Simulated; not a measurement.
Values are calculated unless marked as measured or tabulated.
All-electron atom: C IV in [He] 2s1. Level of theory: non-relativistic Kohn-Sham, B86b exchange with PBE correlation, spin-polarised, spherical densities, point nucleus; open shells are filled with parallel spins first (a radial shooting solver on a logarithmic mesh with Libxc functionals).

Local quantities along the radius. ELF = 1/(1 + alpha^2) is the electron localisation function; alpha = (tau - tau_W)/tau_unif compares the Pauli kinetic energy density with that of the uniform gas (summed over spins).

| r (bohr) | ELF | alpha |
|---|---|---|
| 0.01249 | 1.000 | 2.045e-06 |
| 0.01374 | 1.000 | 2.522e-06 |
| 0.01513 | 1.000 | 3.117e-06 |
| 0.01679 | 1.000 | 3.928e-06 |
| 0.01848 | 1.000 | 4.874e-06 |
| 0.02034 | 1.000 | 6.063e-06 |
| 0.02257 | 1.000 | 7.704e-06 |
| 0.02484 | 1.000 | 9.639e-06 |
| 0.02757 | 1.000 | 0.00001233 |
| 0.03035 | 1.000 | 0.00001554 |
| 0.0334 | 1.000 | 0.00001966 |
| 0.03706 | 1.000 | 0.00002549 |
| 0.0408 | 1.000 | 0.00003256 |
| 0.04491 | 1.000 | 0.00004180 |
| 0.04983 | 1.000 | 0.00005517 |
| 0.05485 | 1.000 | 0.00007176 |
| 0.06086 | 1.000 | 0.00009618 |
| 0.067 | 1.000 | 0.0001271 |
| 0.07375 | 1.000 | 0.0001694 |
| 0.08183 | 1.000 | 0.0002337 |
| 0.09007 | 1.000 | 0.0003181 |
| 0.09995 | 1.000 | 0.0004503 |
| 0.11 | 1.000 | 0.0006289 |
| 0.1211 | 1.000 | 0.0008910 |
| 0.1344 | 1.000 | 0.001323 |
| 0.1479 | 1.000 | 0.001941 |
| 0.1628 | 1.000 | 0.002902 |
| 0.1807 | 1.000 | 0.004598 |
| 0.1989 | 1.000 | 0.007206 |
| 0.2207 | 1.000 | 0.01208 |
| 0.2429 | 1.000 | 0.02004 |
| 0.2674 | 0.999 | 0.03432 |
| 0.2967 | 0.996 | 0.06383 |
| 0.3266 | 0.986 | 0.1173 |
| 0.3595 | 0.953 | 0.2229 |
| 0.3989 | 0.826 | 0.4597 |
| 0.4391 | 0.551 | 0.9020 |
| 0.4872 | 0.237 | 1.794 |
| 0.5363 | 0.100 | 2.998 |
| 0.5903 | 0.059 | 3.987 |
| 0.655 | 0.067 | 3.736 |
| 0.721 | 0.141 | 2.467 |
| 0.8 | 0.407 | 1.206 |
| 0.8806 | 0.766 | 0.5525 |
| 0.9694 | 0.944 | 0.2427 |
| 1.076 | 0.990 | 0.09843 |
| 1.184 | 0.998 | 0.04277 |
| 1.303 | 1.000 | 0.01857 |
| 1.446 | 1.000 | 0.007467 |
| 1.592 | 1.000 | 0.003175 |
| 1.766 | 1.000 | 0.001226 |
| 1.944 | 1.000 | 0.0004932 |
| 2.14 | 1.000 | 0.0001909 |
| 2.375 | 1.000 | 0.00006484 |
| 2.614 | 1.000 | 0.00002266 |
| 2.877 | 1.000 | 7.462e-06 |
| 3.193 | 1.000 | 2.076e-06 |
| 3.514 | 1.000 | 5.888e-07 |
| 3.9 | 1.000 | 1.362e-07 |
| 4.293 | 1.000 | 3.183e-08 |

On this mesh the ELF has minima near r = 0.59 bohr, which separate the shells.

Self-consistent cycle (total energy in hartree, residual of the potential): 1: -34.686802, 2e+00; 2: -34.728659, 2e+00; 3: -34.765506, 3e-02; 4: -34.765575, 5e-03; 5: -34.765578, 1e-03; 6: -34.765578, 5e-05; 7: -34.765578, 9e-06; 8: -34.765578, 7e-07; 9: -34.765578, 4e-07; 10: -34.765578, 2e-07; 11: -34.765578, 7e-09; 12: -34.765578, 1e-09.

The calculation behind this took 0.07 s (wall time) on one thread (processor not recorded).
